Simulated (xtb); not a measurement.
H₄Al₂Br₄N₂, singlet, from a rough starting geometry (GFN-xTB shapes and energies of metal compounds can be far from the true ones); GFN2-xTB (xtb 6.7.1).

Here is a job for xtb.
```
$ xtb mol.xyz --gfn 2 --opt vtight --json

# file mol.xyz
12

Al     1.40430080     0.05005248    -0.10563226
Al    -1.37303702     0.08283398     0.02678985
N      0.01594702     1.39986560     0.00488439
H      0.01270560     2.10219734    -0.68640501
H      0.08198241     1.95073639     0.89419502
Br     2.65636316    -0.09160998     1.81841857
Br     2.12928942    -0.08274189    -2.24431685
N     -0.08024641    -1.35229110     0.08465343
H     -0.08338400    -2.11476020    -0.64192376
H     -0.01710059    -1.86941289     0.94952833
Br    -2.44714343     0.10995081     2.02443852
Br    -2.31547073     0.02105086    -1.96528214
```

What does xtb print? Leave out banner, timings and long lists.


```
   ID    Z sym.   atoms
    1   13 Al     1, 2
    2    7 N      3, 8
    3    1 H      4, 5, 9, 10
    4   35 Br     6, 7, 11, 12

           -------------------------------------------------
          |                Calculation Setup                |
           -------------------------------------------------

           -------------------------------------------------
          |                 G F N 2 - x T B                 |
           -------------------------------------------------

          ...................................................
          :                      SETUP                      :
          :.................................................:
          :  # basis functions                  72          :
          :  # atomic orbitals                  66          :
          :  # shells                           26          :
          :  # electrons                        48          :
          :  max. iterations                   250          :
          :  Hamiltonian                  GFN2-xTB          :
          :  restarted?                      false          :
          :  GBSA solvation                  false          :
          :  PC potential                    false          :
          :  electronic temp.          300.0000000     K    :
          :  accuracy                    1.0000000          :
          :  -> integral cutoff          0.2500000E+02      :
          :  -> integral neglect         0.1000000E-07      :
          :  -> SCF convergence          0.1000000E-05 Eh   :
          :  -> wf. convergence          0.1000000E-03 e    :
          :  Broyden damping             0.4000000          :
          :  net charge                          0          :
          :  unpaired electrons                  0          :
          ...................................................

 iter      E             dE          RMSdq      gap      omega  full diag
   1    -26.6925488 -0.266925E+02  0.862E+00    6.32       0.0  T
   2    -26.8112764 -0.118728E+00  0.119E+01    5.63       1.0  T
   3    -26.8514042 -0.401278E-01  0.825E+00    5.89       1.0  T
   4    -26.8393734  0.120308E-01  0.525E+00    5.40       1.0  T
   5    -26.8717125 -0.323391E-01  0.189E+00    5.72       1.0  T
   6    -26.8729591 -0.124656E-02  0.554E-01    5.86       1.0  T
   7    -26.8733577 -0.398577E-03  0.498E-01    5.84       1.0  T
   8    -26.8734144 -0.567631E-04  0.252E-01    5.84       1.0  T
   9    -26.8734909 -0.764801E-04  0.105E-01    5.85       1.0  T
  10    -26.8735034 -0.124573E-04  0.532E-02    5.84       1.0  T
  11    -26.8735056 -0.223327E-05  0.304E-02    5.84       1.0  T
  12    -26.8735065 -0.918168E-06  0.117E-02    5.84       2.5  T
  13    -26.8735066 -0.984190E-07  0.524E-03    5.84       5.5  T
  14    -26.8735066 -0.291027E-07  0.420E-03    5.84       6.9  T
  15    -26.8735067 -0.376407E-07  0.260E-03    5.84      11.1  T
  16    -26.8735067  0.137358E-07  0.177E-03    5.84      16.3  T
  17    -26.8735067 -0.212714E-07  0.105E-03    5.84      27.4  T
  18    -26.8735067 -0.226017E-08  0.549E-04    5.84      52.6  T
  19    -26.8735067 -0.101889E-08  0.417E-04    5.84      69.3  T

   *** convergence criteria satisfied after 19 iterations ***

         :::::::::::::::::::::::::::::::::::::::::::::::::::::
         ::                     SUMMARY                     ::
         :::::::::::::::::::::::::::::::::::::::::::::::::::::
         :: total energy             -26.737134753910 Eh    ::
         :: gradient norm              0.071615286029 Eh/a0 ::
         :: HOMO-LUMO gap              5.839668147772 eV    ::
         ::.................................................::
         :: SCC energy               -26.873440426056 Eh    ::
         :: -> isotropic ES            0.110297120959 Eh    ::
         :: -> anisotropic ES          0.007190291595 Eh    ::
         :: -> anisotropic XC         -0.009908438044 Eh    ::
[...]
 * total energy  :   -26.7438976 Eh     change       -0.2013318E-06 Eh
 * total energy  :   -26.7438978 Eh     change       -0.1900673E-06 Eh
 * total energy  :   -26.7438980 Eh     change       -0.1830597E-06 Eh
 * total energy  :   -26.7438982 Eh     change       -0.1820967E-06 Eh
 * total energy  :   -26.7438984 Eh     change       -0.1914996E-06 Eh
 * total energy  :   -26.7438986 Eh     change       -0.1905221E-06 Eh
 * total energy  :   -26.7438987 Eh     change       -0.1713952E-06 Eh
 * total energy  :   -26.7438989 Eh     change       -0.1502366E-06 Eh
 * total energy  :   -26.7438990 Eh     change       -0.1327958E-06 Eh
 * total energy  :   -26.7438991 Eh     change       -0.1192056E-06 Eh
 * total energy  :   -26.7438993 Eh     change       -0.1070037E-06 Eh
 * total energy  :   -26.7438993 Eh     change       -0.9902467E-07 Eh
   *** GEOMETRY OPTIMIZATION CONVERGED AFTER 56 ITERATIONS ***
         :: total energy             -26.743899349318 Eh    ::
[...]
        28                         -0.1556625              -4.2358
        29                         -0.1485487              -4.0422
        30                         -0.1461937              -3.9781
        31                         -0.0745846              -2.0295
        32                         -0.0607485              -1.6531
        33                         -0.0580976              -1.5809
        34                         -0.0578569              -1.5744
        35                         -0.0572634              -1.5582
       ...                                ...                  ...
        66                          2.7390737              74.5340
      -------------------------------------------------------------
                  HL-Gap            0.2316755 Eh            6.3042 eV
             Fermi-level           -0.3196573 Eh           -8.6983 eV

     #   Z          covCN         q      C6AA      α(0)
     1  13 Al       3.893     0.410    92.448    19.593
     2  13 Al       3.893     0.410    92.448    19.593
     3   7 N        3.258    -0.357    29.190     8.024
     4   1 H        0.860     0.213     1.041     1.598
     5   1 H        0.860     0.213     1.040     1.598
     6  35 Br       0.793    -0.241   191.362    22.303
     7  35 Br       0.793    -0.239   191.314    22.300
     8   7 N        3.258    -0.357    29.190     8.024
     9   1 H        0.860     0.213     1.041     1.598
    10   1 H        0.860     0.213     1.040     1.598
    11  35 Br       0.793    -0.241   191.363    22.303
    12  35 Br       0.793    -0.239   191.314    22.300

 Mol. C6AA /au·bohr⁶  :       7881.780611
 Mol. C8AA /au·bohr⁸  :     472813.549794
 Mol. α(0) /au        :        150.831960

Wiberg/Mayer (AO) data.
largest (>0.10) Wiberg bond orders for each atom

 ---------------------------------------------------------------------------
     #   Z sym  total        # sym  WBO       # sym  WBO       # sym  WBO
 ---------------------------------------------------------------------------
     1  13 Al   3.953 --     7 Br   1.164     6 Br   1.161     3 N    0.707
                             8 N    0.707
     2  13 Al   3.953 --    12 Br   1.164    11 Br   1.161     8 N    0.707
                             3 N    0.707
     3   7 N    3.381 --     4 H    0.891     5 H    0.891     1 Al   0.707
                             2 Al   0.707
     4   1 H    0.955 --     3 N    0.891
     5   1 H    0.954 --     3 N    0.891
     6  35 Br   1.298 --     1 Al   1.161
     7  35 Br   1.300 --     1 Al   1.164
     8   7 N    3.381 --     9 H    0.891    10 H    0.891     2 Al   0.707
                             1 Al   0.707
     9   1 H    0.955 --     8 N    0.891
    10   1 H    0.954 --     8 N    0.891
    11  35 Br   1.298 --     2 Al   1.161
    12  35 Br   1.300 --     2 Al   1.164
 ---------------------------------------------------------------------------

Topologies differ in total number of bonds
Writing topology from bond orders to xtbtopo.mol

molecular dipole:
                 x           y           z       tot (Debye)
 q only:        0.001       0.000       0.021
   full:        0.001       0.001       0.031       0.079
molecular quadrupole (traceless):
                xx          xy          yy          xz          yz          zz
 q only:      -11.912       0.891      20.394       0.151      -0.502      -8.482
  q+dip:      -14.599       1.366      35.285      -0.315      -0.956     -20.686
   full:      -11.923       1.296      35.556      -0.585      -1.005     -23.633

optimized geometry written to: xtbopt.xyz

           -------------------------------------------------
          | TOTAL ENERGY              -26.743899349318 Eh   |
          | GRADIENT NORM               0.000034591833 Eh/α |
          | HOMO-LUMO GAP               6.304211114675 eV   |
           -------------------------------------------------

normal termination of xtb
```
